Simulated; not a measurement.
The numbers below are computed, except where a source is named.
Sg, 106 electrons, occupied as [Rn] 5f14 6d3.5 7s2 7p0.5 (fractional occupations, a model configuration). Level of theory: Dirac Kohn-Sham, exchange-only LDA, spin-unpolarised, spherical densities, finite nucleus; open shells fill j = l - 1/2 first; Fermi nuclear charge, rms radius 5.97 fm (estimated from 0.836 A^(1/3) + 0.57 fm) (a radial shooting solver on a logarithmic mesh with Libxc functionals).

Radial electron density D(r) = 4 pi r^2 rho(r):

r (bohr),D(r) (e/bohr)
0.0004731,21.55
0.0005596,26.51
0.000662,32.43
0.0007894,39.80
0.0009338,48.09
0.001105,57.71
0.001307,68.72
0.001558,81.75
0.001843,95.50
0.00218,110.3
0.002579,125.6
0.003051,140.9
0.003638,155.9
0.004304,168.0
0.005091,176.9
0.006023,181.6
0.007182,181.2
0.008496,176.2
0.01005,168.2
0.01189,160.0
0.01406,155.2
0.01677,157.6
0.01984,168.6
0.02347,185.8
0.02776,203.0
0.0331,212.1
0.03916,206.8
0.04632,191.0
0.05479,176.6
0.06481,177.0
0.07729,194.8
0.09143,211.7
0.1082,206.7
0.1279,177.8
0.1526,148.2
0.1805,145.9
0.2135,160.3
0.2525,158.7
0.2987,126.7
0.3562,84.88
0.4214,64.64
0.4985,62.70
0.5897,61.25
0.7031,51.33
0.8318,38.57
0.9839,27.75
1.164,19.50
1.377,13.03
1.642,8.045
1.942,5.019
2.297,3.275
2.718,2.220
3.241,1.430
3.834,0.8503
4.535,0.4419
5.364,0.1985
6.346,0.07747
7.567,0.02531
8.951,0.007745
10.59,0.002080
12.53,0.0004685

D(r) has 5 maxima, at r = 0.00652, 0.0339, 0.0967, 0.231, 0.527 bohr, and minima at 0.0146, 0.0594, 0.168, 0.468 bohr, inside which lie 2.18, 10.65, 30.36, 63.85 electrons.

Timing: the run behind this took 0.29 s of wall time on one thread (processor not recorded).
